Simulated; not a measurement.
Reactions of `OC=C[SiH3]`.

Isolated molecules relaxed with PBE0-D4/def2-TZVP; ΔE leaves out vibrations. CCSD(T)/CBS is the MP2 limit (def2-TZVPP, def2-QZVPP) plus CCSD(T) − MP2 in def2-TZVPP, frozen cores. This one scheme is used for every species. Double bonds are as drawn, so ΔE can hold a change between cis and trans. Functionals use def2-TZVPP. B3LYP here is the variant with VWN-RPA as its local correlation; programs differ in this. For Br, Ga outer-core shells are correlated without core-valence functions, which leaves a few kJ/mol of doubt a bond. Scalar relativity is left out up to krypton. Each species was taken in one conformer, which may not be the lowest.

```
                                                                      reaction  MP2/CBS(def2) (eV)  PBE-D4 (eV)  B3LYP-D4 (eV)  CCSD(T)/CBS(def2) (eV)
 `O/C=C/[SiH3]` + `O=C([SiH3])S[SiH3]` → `O/C=C/[SiH2][SiH3]` + `O=C([SiH3])S`                0.79         0.54           0.64                    0.69
                                                    `O/C=C/[SiH3]` → `CO[Si]C`               -0.48        -0.48          -0.54                   -0.52
`O/C=C/[SiH3]` + `C=[CH][Ga]([Cl])[Cl]` → `O/C=C/[SiH2]Cl` + `C=[CH][GaH][Cl]`                0.25         0.25           0.28                    0.27
                                  `O/C=C/[SiH3]` + HBr → `[SiH3]/C=C/Br` + H₂O               -0.15         0.04           0.04                   -0.07
                                       `O/C=C/[SiH3]` + H–F → `O/C=C\F` + SiH₄                1.19         0.89           0.87                    1.04
                                     `O/C=C/[SiH3]` + `BF` → `O/C=C/BF` + SiH₄               -0.42        -0.55          -0.51                   -0.44
       `O/C=C/[SiH3]` + `F[CH2][GaH][SH]` → `[SiH3][CH2][GaH][SH]` + `O/C=C\F`               -0.30        -0.25          -0.23                   -0.29
                                 `O/C=C/[SiH3]` + `BC` → `B[SiH2]/C=C/O` + CH₄                0.21        -0.03           0.39                    0.33
                         `O/C=C/[SiH3]` + `COC(O)S` → `O/C=C/[SiH2]O` + `COCS`               -1.66        -1.45          -1.55                   -1.58
```

Largest T1 diagnostic: 0.017, for `O=C([SiH3])S`.

Wall times of runs on species here (2 to 13 atoms): PBE-D4/def2-TZVPP single point (24 runs), 0.2 to 3.5 s each; B3LYP-D4/def2-TZVPP single point (24 runs), 0.25 to 8 s each; PBE0-D4/def2-TZVP relaxation (24 runs), 0.76 to 61 s each; PBE0-D4/def2-TZVP vibrational analysis (14 runs), 0.8 s to 4.6 min each. They ran on 2 to 4 threads of various AMD EPYC, Arm Neoverse and Intel Xeon processors (where recorded). Some hosts were shared, and the program was a development build.
